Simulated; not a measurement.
Values are calculated unless marked as measured or tabulated.
Q: Neutral seaborgium, 106 electrons, occupied as [Rn] 5f14 6d4 7s2 (the NIST ground configuration). Level of theory: scalar-relativistic Kohn-Sham, LDA (Slater exchange, VWN5 correlation), spin-polarised, spherical densities, point nucleus; open shells are filled with parallel spins first (spin-orbit coupling, left out, can overturn this in heavy ions); hard spherical wall at 5 bohr (a radial shooting solver on a logarithmic mesh with Libxc functionals). Some entries of the table are withheld. Estimate them.

orbital,occ.,eigenvalue (eV),<r^2> (bohr^2)
1s down,1,-166408.8,0.0001688
1s up,1,-166408.8,0.0001688
2s up,1,-32984.27,0.002476
2s down,1,-32984.19,0.002476
2p up,3,-25589.06,0.002456
2p down,3,-25588.99,0.002456
3s up,1,-8688.603,0.01601
3s down,1,-8688.572,0.01601
3p up,3,-6701.436,0.01855
3p down,3,-6701.405,0.01855
3d up,5,-5374.991,0.01570
3d down,5,-5374.940,0.01570
4s up,1,-2393.447,0.07199
4s down,1,-2393.385,0.07199
4p up,3,-1750.121,0.08887
4p down,3,-1750.061,0.08887
4d up,5,-1245.012,0.09581
4d down,5,-1244.942,0.09581
4f up,7,-754.1533,0.08826
4f down,7,-754.0887,0.08826
5s up,1,-578.5428,0.2844
5s down,1,-578.4081,0.2844
5p up,3,-367.9408,0.3767
5p down,3,-367.8156,0.3767
5d up,5,-189.3019,0.4970
5d down,5,-189.1580,0.4965
6s up,1,-88.2007,1.303
6s down,1,-87.4301,1.291
6p up,3,-37.6676,2.152
6p down,3,-36.2243,2.120
5f up,7,-26.1811,0.8970
5f down,7,-25.7661,0.8819
7s up,1,-4.5820,7.532
7s down,1,-2.8080,7.707
6d up,4,(1),(2)
6d down,0,(3),(4)
7p up,0,4.9102,9.771
7p down,0,6.2479,9.943
6f up,0,16.7305,10.32
6f down,0,18.1090,10.55
7d up,0,18.9503,10.32
7d down,0,20.0687,10.30

A: 
(1) 6d up eigenvalue (eV): -1.5173
(2) 6d up <r^2> (bohr^2): 5.241
(3) 6d down eigenvalue (eV): 0.4296
(4) 6d down <r^2> (bohr^2): 5.344

The run behind this needed 0.49 s on one thread (processor not recorded).
